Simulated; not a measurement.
Reaction (cleavage of the Si–Ge bond): `O=[CH][GeH2][SiH3]` + `[AlH2][NH][SiH3]` → `[AlH2][N]([SiH3])[SiH3]` + `O=[CH][GeH3]`

Isolated molecules relaxed with PBE0-D4/def2-TZVP; ΔE leaves out vibrations. CCSD(T)/CBS is the MP2 limit (def2-TZVPP, def2-QZVPP) plus CCSD(T) − MP2 in def2-TZVPP, frozen cores. Functionals use def2-TZVPP. For Ge outer-core shells are correlated without core-valence functions, which leaves a few kJ/mol of doubt a bond. Scalar relativity is left out up to krypton. One conformer a species, not always the lowest.

CCSD(T)/CBS gives -7.8 kcal/mol.

Task: Another level gave -2.9 kcal/mol. Which?
A. PBE0/def2-TZVPP
B. CCSD/def2-TZVPP
C. PBE/def2-TZVPP
D. HF/def2-TZVPP

Result: C. PBE -2.9, HF/def2-TZVPP -9.3, CCSD/def2-TZVPP -8.0, PBE0 -4.4 kcal/mol.

Largest T1 diagnostic among the species: 0.015.

The D4 term adds −1.8 kcal/mol with B3LYP and −0.9 kcal/mol with PBE0; it sums over pairs of atoms, weighted by their polarisabilities, and B3LYP, whose exchange is more repulsive, gets the larger term. From PBE to PBE0 (25 % exact exchange), in def2-TZVPP and without D4, ΔE moves by −1.6 kcal/mol.

B3LYP here is the variant with VWN-RPA as its local correlation; programs differ in this.

CCSD(T)/CBS has its own doubt, a few kJ/mol and more with outer-core shells, so smaller differences from it don't rank the levels.

Wall times of runs on species here (7 to 12 atoms): PBE0-D4/def2-TZVPP single point (4 runs), 1.9 to 2.9 s each; MP2/def2-QZVPP single point (4 runs), 14 to 21 s each; PBE0-D4/def2-TZVP relaxation (4 runs), 16 to 70 s each; PBE0-D4/def2-TZVP vibrational analysis (3 runs), 86 to 92 s each. They ran on 2 to 4 threads of various Arm Neoverse and Intel Xeon processors. The hosts were shared, so the times are rough. The program was a development build.
